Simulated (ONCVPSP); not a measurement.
# Cutoff test, calcium (Ca), ONCV

- Element: Ca
- Generator: ONCVPSP 4.0.1
- Type: optimised norm-conserving Vanderbilt (ONCV)
- Functional: PBEsol
- Relativity: fully relativistic
- Frozen core: [Ne]
- Valence charge: 10
- Reference configuration: 3s2 3p6 3d0.5 4s1.5
- Partial waves: 3s+4s: rc 2.25 bohr, ncon 4, nbas 8, qcut 5 1/bohr, 3 projectors, debl 4 Ha; 3p: rc 1.35 bohr, ncon 5, nbas 8, qcut 5.6 1/bohr, 3 projectors, debl 0.8 Ha; 3d: rc 2.80 bohr, ncon 4, nbas 9, qcut 4.7 1/bohr, 2 projectors, debl 1.2 Ha
- Local potential: polynomial inside 1.00 bohr (lpopt 5, dvloc0 0 Ha)
- Core correction: Teter function, parameters optimised by the program

Open shells are filled in proportion to 2j + 1.

In the p channel the program set the typed energies aside and used -0.971, 0.250, 1.050 Ha (j = l + 1/2; the other j can differ).

**Question.** For each optimised wave give the share of its norm inside rc, the residual kinetic energy above qcut (Ha) and the cutoffs (Ha) for errors of 10, 1, 0.1 and 0.01 mHa per electron.

**Answer.**

```csv
wave,norm inside rc,residual KE,10 mHa,1 mHa,0.1 mHa,0.01 mHa
3s,0.979,7.4e-07,4.2,5.7,6.9,8.0
4s,0.073,3.8e-06,2.9,4.4,6.1,11.3
s projector 3,0.104,6.5e-04,8.3,11.9,33.0,57.3
3p j=3/2,0.611,9.0e-04,10.4,14.9,87.6,107.0
p projector 2 j=3/2,0.080,1.8e-04,8.6,12.2,23.7,76.1
p projector 3 j=3/2,0.061,2.2e-04,9.2,12.7,24.9,64.3
3p j=1/2,0.617,8.5e-04,10.5,14.9,87.0,106.7
p projector 2 j=1/2,0.079,1.8e-04,8.7,12.3,23.4,73.7
p projector 3 j=1/2,0.061,2.2e-04,9.3,12.9,24.9,58.5
3d j=5/2,0.602,7.0e-05,7.4,9.2,11.4,39.9
d projector 2 j=5/2,0.297,2.3e-03,9.6,14.6,45.8,53.3
3d j=3/2,0.605,7.0e-05,7.4,9.2,11.4,39.4
d projector 2 j=3/2,0.298,2.3e-03,9.6,14.6,45.8,53.3
```

The occupied waves need 15 Ha and 88 Ha for 1 and 0.1 mHa. Note: ghosts flagged at negative energy: p3/2 at -2518.6 eV, p1/2 at -3410.1 eV; GHOST(+) flagged for s at 222.7 eV. A true bound ghost makes a file unfit for plane-wave use. 2 of 4 tests not solved or not reliable.

Cost: the ONCVPSP run behind this took 11 s on one thread (processor not recorded).
